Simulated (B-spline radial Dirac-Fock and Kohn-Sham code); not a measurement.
**Satellites and hypersatellites of the K lines of Es⁵⁰⁺**

System: the Es⁵⁰⁺ ion in the configuration 1s2 2s2 2p6 3s2 3p6 3d10 4s2 4p6 4d10 4f3.

Model: Dirac-Fock ΔSCF + Breit + QED. Program: a radial finite-basis atomic code. Each two-hole energy is an average over J within one jj subconfiguration, not an observable level; in light atoms, where LS coupling holds, the j-resolved values are not observed lines, and for a K spectator the Kα1 hypersatellite is nearly forbidden. Correlation energy is missing from these numbers.

Lines without a spectator: Kα2 (K-L2) 112535.7 eV, Kα1 (K-L3) 118018.4 eV, Kβ3 (K-M2) 131875.0 eV, Kβ1 (K-M3) 133192.8 eV. Shifts in eV with one spectator hole (a dash: not computed, or left out as unreliable):

| spectator hole | Kα2 | Kα1 | Kβ3 | Kβ1 |
| --- | --- | --- | --- | --- |
| K (1s) | +1608.2 | +1850.3 | +2123.1 | +2183.1 |
| L2 (2p1/2) | +238.4 | +359.0 | – | +596.5 |
| L3 (2p3/2) | +116.8 | +151.7 | +337.8 | – |
| M2 (3p1/2) | – | +65.0 | +107.3 | +129.9 |
| M3 (3p3/2) | +21.59 | – | +69.9 | +76.2 |
| M4 (3d3/2) | +6.05 | +4.79 | – | – |
| M5 (3d5/2) | -0.62 | +6.27 | – | – |
